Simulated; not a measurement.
Highest harmonic wavenumber: PBE against PBE0 for 6 species with O–H bonds (cm⁻¹; each level at its own relaxed geometries; where no basis is named, def2-TZVP; DFT functionals carry a dispersion term only where D3 is named).

```json
[
 {"species": "SiO(OH)2, singlet", "quantity": "highest mode", "PBE": "3741", "PBE0": "3900", "PBE − PBE0": "-159"},
 {"species": "AlF2(OH), singlet", "quantity": "highest mode", "PBE": "3800", "PBE0": "3968", "PBE − PBE0": "-167"},
 {"species": "GeCl3(OH), singlet", "quantity": "highest mode", "PBE": "3701", "PBE0": "3872", "PBE − PBE0": "-170"},
 {"species": "SiF3(OH), singlet", "quantity": "highest mode", "PBE": "3782", "PBE0": "3941", "PBE − PBE0": "-159"},
 {"species": "GeF2(OH)2, singlet", "quantity": "highest mode", "PBE": "3719", "PBE0": "3888", "PBE − PBE0": "-170"},
 {"species": "[H5O4Si]+ (SMILES O[Si](O)(O)[OH2+]), singlet", "quantity": "highest mode", "PBE": "3755", "PBE0": "3908", "PBE − PBE0": "-153"}
]
```

Over these rows PBE lies above PBE0 in 0 and below it in 6. Mean signed difference -163.0 cm⁻¹ (median -163.1), mean absolute 163.0 cm⁻¹. Range: -170 (GeCl3(OH), singlet) to -153 ([H5O4Si]+ (SMILES O[Si](O)(O)[OH2+]), singlet); nearest: [H5O4Si]+ (SMILES O[Si](O)(O)[OH2+]), singlet.

Modes are matched by rank, not by symmetry. PBE0 is itself an approximate functional, so these are differences between two approximations. How the rows were picked: each rests on the lowest structure that PBE0 found for a species, here main-group singlets alone with hydrogen on one element at most, and only if it has the bonds drawn (isomer and cluster sets apart). 16 such values of this class stand on points that pass the checks (modes over 15 cm⁻¹, clear bonding, no singlet with degenerate open orbitals and, where defined, T1 under 0.022 for singlets or 0.03 for open shells and <S²> within 0.1 of the pure value); species with a large T1 in CCSD(T) are not taken. For 15 of them PBE reaches like points (same bonds, angles within 12°, torsions within 30°, angle sums at three-coordinate atoms within 8°) that pass too; the other 1 are left out, so the spread may be understated. These 6, one a species, are a random draw from those not tabulated elsewhere. Differences are taken before rounding.
